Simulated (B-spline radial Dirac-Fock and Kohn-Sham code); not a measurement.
**Compton profile of Cm²⁹⁺**

System: the Cm²⁹⁺ ion in the configuration 1s2 2s2 2p6 3s2 3p6 3d10 4s2 4p6 4d10 4f14 5s2 5p5.

Model: the impulse approximation on configuration-average Dirac-Fock orbitals. Program: a radial finite-basis atomic code. pz is in atomic units of momentum; subshell profiles are per electron, for a selection of subshells; open shells are spread over both j values by their weights.

| pz | J total | J 4p3/2 | J 4f5/2 | J 5s1/2 | J 5p3/2 |
| --- | --- | --- | --- | --- | --- |
| 0 | 3.524 | 0.0738 | 0.0423 | 0.191 | 0.135 |
| 0.3 | 3.516 | 0.0738 | 0.0423 | 0.187 | 0.135 |
| 0.4 | 3.509 | 0.0738 | 0.0423 | 0.185 | 0.135 |
| 0.5 | 3.500 | 0.0738 | 0.0423 | 0.181 | 0.135 |
| 0.6 | 3.489 | 0.0738 | 0.0423 | 0.177 | 0.134 |
| 0.8 | 3.462 | 0.0738 | 0.0423 | 0.166 | 0.134 |
| 1 | 3.426 | 0.0737 | 0.0423 | 0.154 | 0.133 |
| 1.2 | 3.383 | 0.0736 | 0.0423 | 0.140 | 0.131 |
| 1.4 | 3.332 | 0.0734 | 0.0423 | 0.126 | 0.127 |
| 1.6 | 3.274 | 0.0731 | 0.0423 | 0.111 | 0.123 |
| 1.8 | 3.209 | 0.0728 | 0.0423 | 0.0967 | 0.118 |
| 2 | 3.140 | 0.0722 | 0.0423 | 0.0832 | 0.111 |
| 2.5 | 2.952 | 0.0703 | 0.0423 | 0.0552 | 0.0906 |
| 3 | 2.761 | 0.0673 | 0.0422 | 0.0374 | 0.0677 |
| 4 | 2.433 | 0.0579 | 0.0420 | 0.0259 | 0.0310 |
| 5 | 2.187 | 0.0454 | 0.0413 | 0.0253 | 0.0165 |
| 7 | 1.745 | 0.0214 | 0.0370 | 0.0138 | 0.0140 |
| 10 | 1.115 | 0.00663 | 0.0250 | 0.00370 | 0.00444 |
| 15 | 0.5697 | 0.00519 | 0.00882 | 0.00227 | 0.00165 |
| 20 | 0.3280 | 0.00228 | 0.00263 | 0.000517 | 0.000886 |
| 30 | 0.1331 | 0.000400 | 0.000241 | 0.000304 | 0.000124 |
| 40 | 0.06501 | 0.000360 | 2.85e-05 | 0.000108 | 0.000109 |
| 60 | 0.02169 | 0.000125 | < 1e-6 | 1.14e-05 | 3.89e-05 |
| 100 | 0.005284 | 1.00e-05 | < 1e-6 | 7.76e-06 | 3.12e-06 |

J(0) = 3.524. The 5p3/2 subshell gives the largest part, 13 %.

Mean momentum ⟨p⟩ by subshell (a.u.): 1s1/2 121, 2s1/2 43.0, 2p1/2 55.6, 2p3/2 43.5, 3s1/2 21.2, 3p1/2 25.2, 3p3/2 21.5, 3d3/2 25.9, 3d5/2 24.8, 4s1/2 11.4, 4p1/2 12.9, 4p3/2 11.4, 4d3/2 12.9, 4d5/2 12.5, 4f5/2 13.8, 4f7/2 13.6, 5s1/2 6.48, 5p1/2 7.06, 5p3/2 6.50.

Values without a named source are computed, but for edge energies of neutral atoms, which are taken from tables.
